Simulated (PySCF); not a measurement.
acetonitrile (C$_{2}$H$_{3}$N), singlet, at a GFN2-xTB geometry.

Input for PySCF:
```python
from pyscf import gto, scf, mp

mol = gto.Mole()
mol.atom = '''
    C    -0.014757    0.011163   -1.162762
    C     0.003475   -0.002628    0.273792
    N     0.017974   -0.013596    1.416241
    H    -0.009997    1.041350   -1.516885
    H     0.865048   -0.506705   -1.542852
    H    -0.913176   -0.490678   -1.520130
'''
mol.basis = 'def2-svp'
mol.charge = 0
mol.spin = 0
mol.verbose = 3
mol.build()

mf = scf.RHF(mol)
mf.kernel()

pt = mp.MP2(mf, frozen=3)
pt.kernel()
print('E(MP2) = %.10f' % pt.e_tot)
mf.analyze()
```

Question: Predict the nuclear repulsion energy from MP2/def2-SVP run with PySCF.

Answer: 59.1247 Eh

Question: Estimate the SCF-reference dipole moment that MP2/def2-SVP returns for this input.

Answer: 4.02 D

Question: What is the computed total energy (MP2/def2-SVP)?

Answer: -264.492562 Ry

Question: What is the computed SCF-reference HOMO-LUMO gap (MP2/def2-SVP)?

Answer: 17.05 eV
